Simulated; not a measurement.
# Ligand exchange: C3H9Al + Cd(OH)2 → C2H7AlO + Cd(CH3)(OH)

Gas-phase species: C3H9Al `C[CH2][AlH][CH3]`, singlet; Cd(OH)2, singlet; C2H7AlO `C[CH2][AlH][OH]`, singlet; Cd(CH3)(OH), singlet. The partners trade CH3 for OH: Al–CH3 and Cd–OH bonds give way to Al–OH and Cd–CH3.

Shapes, held fixed at every level: PBE0-D4/def2-TZVP. Flexible molecules stand in one conformer, not always the lowest. Programs: an electronic-structure code. Electronic energies: no zero-point or thermal term.

```json
{"level": "PBE-D4/def2-TZVPP", "kind": "GGA", "ΔE (kJ/mol)": "-125.7", "less CCSD(T)/def2-TZVPP": "+11.2"}
{"level": "r2SCAN-D4/def2-TZVPP", "kind": "meta-GGA", "ΔE (kJ/mol)": "-131.1", "less CCSD(T)/def2-TZVPP": "+5.8"}
{"level": "PBE0-D4/def2-TZVPP", "kind": "global hybrid", "ΔE (kJ/mol)": "-129.7", "less CCSD(T)/def2-TZVPP": "+7.2"}
{"level": "r2SCAN0-D4/def2-TZVPP", "kind": "global hybrid", "ΔE (kJ/mol)": "-135.1", "less CCSD(T)/def2-TZVPP": "+1.8"}
{"level": "wB97M-V/def2-TZVPP", "kind": "range-separated hybrid", "ΔE (kJ/mol)": "-132.8", "less CCSD(T)/def2-TZVPP": "+4.1"}
{"level": "wB97X-V/def2-TZVPP", "kind": "range-separated hybrid", "ΔE (kJ/mol)": "-128.4", "less CCSD(T)/def2-TZVPP": "+8.5"}
{"level": "CCSD/def2-TZVPP", "kind": "coupled cluster or CI", "ΔE (kJ/mol)": "-136.8", "less CCSD(T)/def2-TZVPP": "+0.1"}
{"level": "CCSD(T)/def2-TZVPP", "kind": "coupled cluster or CI", "ΔE (kJ/mol)": "-136.9", "less CCSD(T)/def2-TZVPP": "0.0"}
```

The highest level, CCSD(T)/def2-TZVPP, gives ΔE = -136.9 kJ/mol; the levels span -136.9 to -125.7. The column of differences is taken from that level and isn't an error. No measured value is set beside it here. For atoms past krypton def2 sets carry core potentials with scalar relativity. Outer-core shells of Cd are correlated, in sets that cover them unevenly.

Timing: 31 timed runs behind this (inputs of 5 to 13 atoms) took 0.5 s to 2 min of wall time each (median 3 s), on 2 to 4 threads of various AMD EPYC, Arm Neoverse and Intel Xeon processors (where recorded). Of these: PBE-D4/def2-TZVPP single point (4 runs), 0.5 to 2 s each; r2SCAN0-D4/def2-TZVPP single point (4 runs), 0.85 to 3.3 s each; wB97M-V/def2-TZVPP single point (4 runs), 1.6 to 7.5 s each; PBE0-D4/def2-TZVP vibrational analysis (3 runs), 11 s to 2 min each. This isn't a like-for-like benchmark. Some hosts were shared, so the times are rough. The program was a development build.
